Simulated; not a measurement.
All-electron atom: Am77+ in [Ar].

All-electron calculation, Dirac Kohn-Sham, PBE, spin-unpolarised, spherical densities, point nucleus. Program: a radial shooting solver on a logarithmic mesh with Libxc functionals.

Energy parts (hartree):
total: -23095.0512
kinetic: 30441.3149
electron-nucleus: -55372.3787
Hartree: 2091.0727
exchange-correlation: -255.0602

Orbitals (lengths in bohr, moments of r in powers of bohr; <r^-3> diverges for s and p1/2):
| orbital | occ. | eigenvalue (hartree) | <r^-3> | small-component weight |
|---|---|---|---|---|
| 1s1/2 | 2 | -4859.185 | - | 1.38e-01 |
| 2s1/2 | 2 | -1116.952 | - | 3.31e-02 |
| 2p1/2 | 2 | -1088.776 | - | 3.31e-02 |
| 2p3/2 | 4 | -920.9384 | 40490 | 2.78e-02 |
| 3s1/2 | 2 | -438.5243 | - | 1.28e-02 |
| 3p1/2 | 2 | -427.9182 | - | 1.27e-02 |
| 3p3/2 | 4 | -383.1465 | 11880 | 1.12e-02 |

The highest occupied level is 3p3/2 at -10425.9 eV. For comparison, the ionisation energy in NIST's Atomic Spectra Database is 10490 eV (theoretical). In exact Kohn-Sham theory the highest level is minus the ionisation energy; the functional's error, spin-orbit coupling or QED terms that a run lacks, the filling of open shells and the uncertainty of a tabulated value can all part the two. Summed over all electrons, <r^2> = 0.1921 bohr^2, which gives a Langevin (diamagnetic) susceptibility term of -0.152 x 10^-6 cm^3/mol. The density falls to 0.001 e/bohr^3 at r = 0.45 bohr.

Run time: the run behind this took 0.06 s of wall time on one thread (processor not recorded).
